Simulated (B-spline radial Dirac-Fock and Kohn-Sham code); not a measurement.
## Binding energies of Ac⁷⁺ at several levels of theory

System: actinium as Ac⁷⁺, configuration [Xe] 4f14 5d10 6s2 6p2.

The density-functional columns are spherical, spin-unpolarised Dirac-Kohn-Sham results without Breit or QED terms: −ε is minus the orbital energy of the initial state and ΔSCF the difference of two total energies. The reference in the last column comes from multi-electron Dirac-Fock with separately optimised hole states, Breit and Lamb-shift corrections added in first order. All numbers are from a radial finite-basis atomic code, in eV; a selection of levels is shown. The Kohn-Sham columns are given as differences from the reference. For the 1s level of heavy atoms much of the gap between ΔSCF and the reference is the Breit and QED part, -655.1 eV here; for other levels the error of the functional can be larger.

| level | PBE −ε − DF | PBE ΔSCF − DF | LDA −ε − DF | LDA ΔSCF − DF | Dirac-Fock |
| --- | --- | --- | --- | --- | --- |
| 1s | -5.5 | +730.6 | -84.9 | +648.4 | 106844.0 |
| 2s | -173.9 | -31.2 | -186.5 | -43.5 | 19943.7 |
| 2p1/2 | -112.4 | +73.3 | -118.6 | +67.2 | 19173.5 |
| 2p3/2 | -150.1 | -2.5 | -152.9 | -5.1 | 15961.6 |
| 3s | -110.9 | -65.1 | -114.2 | -68.2 | 5100.2 |
| 3p1/2 | -89.6 | -40.1 | -90.9 | -41.4 | 4753.5 |
| 3p3/2 | -91.4 | -48.1 | -91.8 | -48.4 | 4013.3 |
| 3d3/2 | -67.9 | -16.2 | -67.6 | -15.9 | 3462.5 |
| 3d5/2 | -70.5 | -20.9 | -70.2 | -20.5 | 3312.0 |
| 4s | -67.0 | -44.3 | -68.6 | -45.9 | 1366.3 |
| 4p1/2 | -57.7 | -34.9 | -58.4 | -35.6 | 1211.3 |
| 4p3/2 | -56.5 | -35.4 | -57.3 | -36.1 | 1020.1 |
| 4d3/2 | -42.9 | -21.8 | -43.0 | -21.8 | 771.0 |
| 4d5/2 | -42.8 | -22.1 | -42.8 | -22.1 | 735.6 |
| 4f5/2 | -22.5 | -1.4 | -22.0 | -0.9 | 406.8 |
| 4f7/2 | -22.8 | -1.9 | -22.4 | -1.4 | 398.2 |
| 5s | -27.1 | -14.0 | -26.8 | -13.7 | 367.3 |
| 5p1/2 | -21.4 | -8.7 | -21.0 | -8.3 | 306.5 |
| 5p3/2 | -21.5 | -9.7 | -21.5 | -9.7 | 263.8 |
| 5d3/2 | -10.4 | +0.4 | -10.2 | +0.6 | 171.7 |
| 5d5/2 | -10.4 | +0.1 | -10.3 | +0.3 | 165.4 |
| 6s | -5.3 | +2.0 | -4.8 | +2.6 | 118.0 |
| 6p | -5.3 | +1.1 | -4.8 | +1.6 | 94.65 |

Values without a named source are computed, but for edge energies of neutral atoms, which are taken from tables.

One of the runs behind this took 17 s on one thread of Intel Xeon Platinum 8259CL (Skylake/Cascade Lake). The host was shared with other jobs.
